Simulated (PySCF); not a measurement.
lanthanum atom (La), doublet (typed; the unrestricted solution is spin-contaminated) (core potentials on La).

PySCF was given this input:
```python
from pyscf import gto, scf, dft

mol = gto.Mole()
mol.atom = '''
    La    0.00000000    0.00000000    0.00000000
'''
mol.basis = 'def2-sv(p)'
mol.ecp = {'La': 'def2-sv(p)'}
mol.spin = 1
mol.verbose = 4
mol.build()

mf = dft.UKS(mol)
mf.xc = 'pbe0'
mf.kernel()
mf.analyze()
```

What <S^2> does PBE0/def2-SV(P) in PySCF give?

1.362

Estimate the number of basis functions that PBE0/def2-SV(P) returns for this input.

25

Estimate the total energy that PBE0/def2-SV(P) returns for this input.

-31.4704 Eh

Predict the HOMO energy from PBE0/def2-SV(P).

-4.03 eV

These values belong to the state on which the SCF converged, which isn't shown to be the lowest.
